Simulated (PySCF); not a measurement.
**How methods differ on the fine-structure interval of At**

At [Xe] 4f14 5d10 6s2 6p5 [6p1/2^2 6p3/2^3, M_J = 3/2] → At [Xe] 4f14 5d10 6s2 6p5 [6p1/2^1 6p3/2^4, M_J = 1/2], as a difference of total energies. All numbers are calculated (PySCF 2.14, the two-component X2C-1e Hamiltonian, in x2c-TZVPall-2c). Correlated levels: [Kr] 4d10 4f14 frozen; the 24 highest virtual spinors dropped. "Screened" scales the spin-orbit matrix elements by Boettger's factors to mimic the two-electron term; Breit and QED terms are absent.

```
                    method  fine-structure interval (cm⁻¹)
 GHF (screened spin-orbit)                           23239
GMP2 (screened spin-orbit)                           23082
     GHF (bare spin-orbit)                           23866
```
